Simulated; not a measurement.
Rn48+, configuration [Kr] 5s2 (not the ground configuration). Calculated with a radial shooting solver on a logarithmic mesh with Libxc functionals: scalar-relativistic Kohn-Sham, BLYP, spin-polarised, spherical densities, finite nucleus; Fermi nuclear charge, rms radius 5.6915 fm. Some entries of the table are withheld. Estimate them.

orbital,occ.,eigenvalue (eV),r(max) (bohr)
1s,2,-101063.5,0.009128
2s,2,-20454.30,0.05341
2p,6,(1),0.04488
3s,2,(2),0.1498
3p,6,-6037.832,(3)
3d,10,-5318.413,0.1224
4s,2,-3160.284,(4)
4p,6,-2873.419,0.3314
5s,2,-1808.841,(5)

Answer. 
(1) 2p eigenvalue (eV): -17734.42
(2) 3s eigenvalue (eV): -6812.382
(3) 3p r(max) (bohr): 0.1506
(4) 4s r(max) (bohr): 0.3186
(5) 5s r(max) (bohr): 0.5693

The calculation behind this took 0.21 s of wall time on one thread (processor not recorded).
